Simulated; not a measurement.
All-electron atom: Ds in [Hg] 5f14 6p4 6d9 7s1 7d2 (a chosen configuration; the ground configuration is not known). Calculated with a radial shooting solver on a logarithmic mesh with Libxc functionals: Dirac Kohn-Sham, PBE, spin-unpolarised, spherical densities, finite nucleus; open shells fill j = l - 1/2 first; Fermi nuclear charge, rms radius 6.05 fm (estimated from 0.836 A^(1/3) + 0.57 fm).

Radial electron density D(r) = 4 pi r^2 rho(r):

```
   r/bohr * D(r) (the largest magnitude, 225, reaches the edge; | marks zero)
 0.001521 |                       *
 0.001814 |                           *
 0.002146 |                               *
 0.002559 |                                   *
 0.003027 |                                       *
 0.003609 |                                          *
  0.00427 |                                             *
 0.005091 |                                               *
 0.006023 |                                               *
 0.007182 |                                              *
 0.008496 |                                            *
  0.01013 |                                          *
  0.01198 |                                        *
  0.01429 |                                       *
   0.0169 |                                         *
  0.02016 |                                             *
  0.02384 |                                                 *
  0.02843 |                                                     *
  0.03363 |                                                     *
  0.04011 |                                                  *
  0.04744 |                                              *
  0.05657 |                                            *
  0.06692 |                                               *
   0.0798 |                                                    *
   0.0944 |                                                      *
   0.1126 |                                                 *
   0.1332 |                                         *
   0.1588 |                                     *
   0.1878 |                                        *
    0.224 |                                          *
   0.2649 |                                    *
   0.3159 |                         *
   0.3737 |                 *
   0.4457 |                *
   0.5272 |                *
   0.6286 |              *
   0.7436 |          *
   0.8867 |       *
    1.049 |     *
    1.251 |   *
     1.48 |  *
    1.764 | *
    2.087 |*
    2.489 |*
    2.944 *
    3.511 *
    4.153 *
    4.952 *
    5.858 *
    6.985 *
    8.263 *
    9.853 *
    11.66 *
     13.9 *
    16.44 *
    19.61 *
```

D(r) has 6 maxima, at r = 0.00588, 0.0318, 0.0914, 0.217, 0.502, 5.95 bohr, and minima at 0.0138, 0.0557, 0.158, 0.428, 4.57 bohr, inside which lie 2.23, 10.56, 30.23, 63.49, 108.30 electrons.

Timing: the run behind this took 0.23 s (wall time) on one thread (processor not recorded).
